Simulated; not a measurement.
Start from `C=CN[CH2][GaH2]` and change one atom or group to get `C=CN[SiH2]S`.

PBE0-D4/def2-TZVP geometries, multiplicity 1. Each molecule was computed in one conformer, which needn't be the lowest.

Scalar relativity is left out up to krypton.

```json
{"property": "HOMO energy (PBE0/def2-TZVPP) / eV", "`C=CN[CH2][GaH2]`": "-6.58"}
{"property": "HOMO energy (ωB97M-V/def2-TZVPP) / eV", "`C=CN[CH2][GaH2]`": "-8.71"}
{"property": "size of the dipole moment (ωB97M-V/def2-TZVPP) / D", "`C=CN[CH2][GaH2]`": "4.33"}
{"property": "LUMO energy (PBE/def2-TZVPP) / eV", "`C=CN[CH2][GaH2]`": "-1.86"}
{"property": "HOMO–LUMO gap (PBE0/def2-TZVPP) / eV", "`C=CN[CH2][GaH2]`": "5.62"}
{"property": "HOMO–LUMO gap (ωB97M-V/def2-TZVPP) / eV", "`C=CN[CH2][GaH2]`": "9.73"}
```

Task: What does the change do to each property? (An estimate is asked.)

Result: Computed: 
```csv
property,`C=CN[SiH2]S`,shift
HOMO energy (PBE0/def2-TZVPP) / eV,-6.29,0.29
HOMO energy (ωB97M-V/def2-TZVPP) / eV,-8.47,0.24
size of the dipole moment (ωB97M-V/def2-TZVPP) / D,0.51,-3.82
LUMO energy (PBE/def2-TZVPP) / eV,-0.56,1.30
HOMO–LUMO gap (PBE0/def2-TZVPP) / eV,6.65,1.03
HOMO–LUMO gap (ωB97M-V/def2-TZVPP) / eV,10.53,0.80
```

With PBE0 the HOMO rises by 0.29 eV and the LUMO rises by 1.32 eV, so the gap widens by about 1.03 eV. PBE moves the HOMO by 0.29 eV and ωB97M-V by 0.24 eV. Dipoles are sizes alone; their direction can turn.

Positive LUMOs are unbound, so they and the gaps depend on the basis.

Wall-clock times of runs on species here (12 to 13 atoms): PBE0-D4/def2-TZVPP single point (2 runs), 3 to 3.9 s each on 2 to 4 threads, plus one NVIDIA H100 GPU for one of the runs; PBE0-D4/def2-TZVP vibrational analysis, 3.3 min on 4 threads. The processor was AMD EPYC 7R13 (where recorded). Some hosts and some GPUs were shared, so the times are rough. The program was a development build.
